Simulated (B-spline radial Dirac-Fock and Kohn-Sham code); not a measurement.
The N6-O45O45 Auger spectrum of Ac³⁺

System: actinium as Ac³⁺ in the configuration 1s2 2s2 2p6 3s2 3p6 3d10 4s2 4p6 4d10 4f14 5s2 5p6 5d10 6s2 6p6.

Input of the calculation (task.json; shells as n, l, electrons):

```json
{"items": [{
  "Z": 89,
  "q": 3,
  "cfg": [[1, 0, 2], [2, 0, 2], [2, 1, 6], [3, 0, 2], [3, 1, 6], [3, 2, 10], [4, 0, 2], [4, 1, 6], [4, 2, 10], [4, 3, 14], [5, 0, 2], [5, 1, 6], [5, 2, 10], [6, 0, 2], [6, 1, 6]],
  "A": 227,
  "rrms": 5.6697,
  "do": ["binding", "quiet", "double"]
}]}
```

Command: `python xray_run.py task.json out`

These are calculated numbers from a radial atomic solver; the model is relaxed Dirac-Fock hole states (ΔSCF) with Breit and QED corrections and a finite nucleus. The two-hole levels come from diagonalising the Coulomb interaction among the jj configurations; intensities are independent-particle Coulomb rates. Kinetic energies are from the vacuum level. No correlation.

| kinetic energy (eV) | J | leading jj holes (weight) | leading LS term (weight) |
| --- | --- | --- | --- |
| 94.11 | 0 | O4O4 (0.94) | ¹S0 (0.65) |
| 99.24 | 2 | O4O4 (0.97) | ³F2 (0.50) |
| 103.5 | 4 | O4O5 (0.97) | ¹G4 (0.91) |
| 104.0 | 1 | O4O5 (1.00) | ³P1 (1.00) |
| 104.9 | 2 | O4O5 (0.96) | ³P2 (0.51) |
| 106.7 | 3 | O4O5 (1.00) | ³F3 (1.00) |
| 107.4 | 0 | O5O5 (0.94) | ³P0 (0.65) |
| 110.8 | 2 | O5O5 (0.99) | ¹D2 (0.49) |
| 112.6 | 4 | O5O5 (0.97) | ³F4 (0.91) |

The intensity is shared as follows: 103.5 eV 29.8 %, 99.24 eV 23.4 %, 94.11 eV 18.4 %, 104.9 eV 9.3 %, 104.0 eV 7.5 %, 106.7 eV 7.4 %, 110.8 eV 2.5 %, 112.6 eV 1.4 %, 107.4 eV 0.3 %.

The strongest line, by its leading LS label ¹G4, lies at 103.5 eV. The mean weight of the leading component is 0.97 in jj and 0.74 in LS coupling, so jj labels describe these levels better.
